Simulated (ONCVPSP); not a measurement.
# Scattering properties, ONCV potential for Li (Z = 3)

```
Element                 : Li
Generator               : ONCVPSP 4.0.1
Type                    : optimised norm-conserving Vanderbilt (ONCV)
Functional              : LDA (Perdew-Wang 92)
Relativity              : scalar-relativistic
Frozen core             : [He]
Valence charge          : 1
Reference configuration : 2s0.5 (charge +0.5)
Partial waves           : 2s: rc 2.90 bohr, ncon 4, nbas 9, qcut 1.8 1/bohr, 3 projectors, debl 2.5 Ha; p scattering state at 0.04 Ha: rc 2.80 bohr, ncon 4, nbas 8, qcut 2.7 1/bohr, 2 projectors, debl 1.6 Ha; d scattering state at 0.44 Ha: rc 2.80 bohr, ncon 3, nbas 7, qcut 3.9 1/bohr, local
Local potential         : the d channel
Core correction         : none
```

In the p channel the program set the typed energies aside and used 0.050, 1.650 Ha.

The phase is arctan(r·R′/R) of the radial function R(r), unwrapped; energies in Ha, scanned from -2 to 5 Ha. A pole is an energy at which the radial function vanishes at the test radius. The pseudo phase is shifted by a multiple of π to meet the all-electron one at the reference energy, and phase errors are pseudo minus all-electron; the curves can meet again beyond the range given. Levels narrower than the energy grid can be missing from the lists of poles.

```tsv
channel	radius (bohr)	reference energy (Ha)	poles, all-electron	poles, pseudo	unbroken range about the reference energy with phases within 0.05 rad	phase error 1 Ha above the reference energy (rad)
s	2.94	-0.20	0.41, 2.88	0.41, 2.88	the whole range	-0.002
p	2.84	0.05	0.41, 2.50	0.41, 2.52	below 3.4	+0.010
d	2.84	0.44	1.41, 4.22	1.42, 4.39	below 2.1	+0.005
```

Phases in the p channel:

| E (Ha) | all-electron | pseudo |
| --- | --- | --- |
| -1.98 | 1.342 | 1.342 |
| -1.62 | 1.308 | 1.308 |
| -1.26 | 1.254 | 1.254 |
| -0.90 | 1.153 | 1.154 |
| -0.54 | 0.887 | 0.888 |
| -0.18 | -0.366 | -0.365 |
| 0.18 | -1.373 | -1.373 |
| 0.54 | -1.659 | -1.658 |
| 0.90 | -2.024 | -2.020 |
| 1.26 | -3.813 | -3.808 |
| 1.62 | -4.456 | -4.456 |
| 1.98 | -4.605 | -4.605 |
| 2.34 | -4.684 | -4.681 |
| 2.70 | -4.746 | -4.740 |
| 3.06 | -4.816 | -4.801 |
| 3.42 | -4.942 | -4.889 |
| 3.78 | -5.454 | -5.094 |
| 4.14 | -7.316 | -6.227 |
| 4.50 | -7.645 | -7.442 |
| 4.86 | -7.741 | -7.654 |

The ONCVPSP run behind this took 2.2 s of wall time on one thread (processor not recorded).
